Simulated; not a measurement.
Pa+, configuration [Rn] 5f2 7s2.

All-electron calculation, scalar-relativistic Kohn-Sham, BLYP, spin-polarised, spherical densities, finite nucleus; open shells are filled with parallel spins first (spin-orbit coupling, left out, can overturn this in heavy ions); Fermi nuclear charge, rms radius 5.6995 fm. Program: a radial shooting solver on a logarithmic mesh with Libxc functionals.

Energy parts (hartree):
part                       energy
total                 -27191.6491
kinetic                31797.6182
electron-nucleus      -68646.9469
Hartree                10121.1704
exchange-correlation    -463.4908

Orbitals (lengths in bohr, moments of r in powers of bohr):
| orbital | occ. | eigenvalue (hartree) | <r^2> | <r^4> | <r> |
|---|---|---|---|---|---|
| 1s up | 1 | -4149.179 | 0.0002701 | 2.077e-07 | 0.01388 |
| 1s down | 1 | -4149.180 | 0.0002701 | 2.077e-07 | 0.01388 |
| 2s up | 1 | -772.8596 | 0.004041 | 0.00002860 | 0.05827 |
| 2s down | 1 | -772.8596 | 0.004041 | 0.00002860 | 0.05827 |
| 2p up | 3 | -644.9798 | 0.003591 | 0.00002573 | 0.05412 |
| 2p down | 3 | -644.9798 | 0.003591 | 0.00002573 | 0.05412 |
| 3s up | 1 | -194.5727 | 0.02588 | 0.001010 | 0.1503 |
| 3s down | 1 | -194.5670 | 0.02588 | 0.001010 | 0.1503 |
| 3p up | 3 | -158.9512 | 0.02762 | 0.001194 | 0.1543 |
| 3p down | 3 | -158.9454 | 0.02762 | 0.001194 | 0.1543 |
| 3d up | 5 | -127.4058 | 0.02299 | 0.0009207 | 0.1402 |
| 3d down | 5 | -127.4014 | 0.02298 | 0.0009207 | 0.1402 |
| 4s up | 1 | -49.38192 | 0.1199 | 0.02056 | 0.3260 |
| 4s down | 1 | -49.37809 | 0.1199 | 0.02056 | 0.3260 |
| 4p up | 3 | -37.73352 | 0.1396 | 0.02842 | 0.3506 |
| 4p down | 3 | -37.73031 | 0.1396 | 0.02841 | 0.3507 |
| 4d up | 5 | -25.79615 | 0.1527 | 0.03594 | 0.3643 |
| 4d down | 5 | -25.79271 | 0.1527 | 0.03592 | 0.3643 |
| 4f up | 7 | -13.07715 | 0.1539 | 0.04257 | 0.3623 |
| 4f down | 7 | -13.07167 | 0.1539 | 0.04252 | 0.3622 |
| 5s up | 1 | -11.07626 | 0.5204 | 0.3800 | 0.6824 |
| 5s down | 1 | -11.05689 | 0.5195 | 0.3786 | 0.6818 |
| 5p up | 3 | -7.50247 | 0.6626 | 0.6281 | 0.7684 |
| 5p down | 3 | -7.47611 | 0.6610 | 0.6251 | 0.7675 |
| 5d up | 5 | -3.69202 | 0.9359 | 1.329 | 0.9077 |
| 5d down | 5 | -3.65758 | 0.9332 | 1.323 | 0.9063 |
| 5f up | 2 | -0.35647 | 2.967 | 20.20 | 1.544 |
| 5f down | 0 | -0.32027 | 3.125 | 23.44 | 1.576 |
| 6s up | 1 | -1.95315 | 2.529 | 9.153 | 1.505 |
| 6s down | 1 | -1.91373 | 2.544 | 9.290 | 1.509 |
| 6p up | 3 | -1.09181 | 3.829 | 21.79 | 1.846 |
| 6p down | 3 | -1.06038 | 3.884 | 22.52 | 1.859 |
| 7s up | 1 | -0.35676 | 15.67 | 358.1 | 3.745 |
| 7s down | 1 | -0.35017 | 16.01 | 374.0 | 3.786 |

The highest occupied level is 7s down at -9.528 eV. The electron density at the nucleus is 6.301e+06 e/bohr^3 (large components only). For comparison, the ionisation energy in NIST's Atomic Spectra Database is 11.9 eV (semi-empirical). In exact Kohn-Sham theory the highest level is minus the ionisation energy, but local and semilocal functionals leave it too shallow, through self-interaction and a potential that decays too fast; potentials with the right tail come closer. The density falls to 0.001 e/bohr^3 at r = 5.03 bohr. Spin moment in Bohr magnetons: 2.

Timing: the calculation behind this took 0.33 s (wall time) on one thread of Intel Xeon Platinum 8375C. The host was shared with other jobs.
